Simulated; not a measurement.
Mg3+, 9 electrons, occupied as 1s1.5 2s2 2p5.5 (fractional occupations, a model configuration).

All-electron calculation, scalar-relativistic Kohn-Sham, LDA (Slater exchange, Perdew-Wang correlation), spin-polarised, spherical densities, finite nucleus; open shells are filled with parallel spins first; Fermi nuclear charge, rms radius 3.057 fm. Program: a radial shooting solver on a logarithmic mesh with Libxc functionals.

Energy parts (eV):
part                      energy
total                  -4707.618
kinetic                 4707.368
electron-nucleus      -11021.740
Hartree                 1963.038
exchange-correlation    -356.284

Orbitals (lengths in bohr, moments of r in powers of bohr; <r^-3> diverges for s and p1/2):
\begin{tabular}{lrrrrr}
orbital & occ. & eigenvalue (eV) & <1/r> & <r^4> & <r^-3> \\ \hline
1s up & 1 & -1368.291 & 11.73 & 0.001296 & - \\
1s down & 0.5 & -1347.587 & 11.68 & 0.001330 & - \\
2s up & 1 & -133.0722 & 2.226 & 0.4943 & - \\
2s down & 1 & -130.8086 & 2.207 & 0.5127 & - \\
2p up & 3 & -101.5418 & 2.148 & 0.5065 & 32.15 \\
2p down & 2.5 & -99.2902 & 2.122 & 0.5343 & 31.02 \\
\end{tabular}

The highest occupied level is 2p down at -99.290 eV. The density falls to 0.001 e/bohr^3 at r = 2.01 bohr. The spin density at the nucleus is 280.4 e/bohr^3 (1s 279.8, 2s 0.6).

Timing: the run behind this took 0.09 s on one thread (processor not recorded).
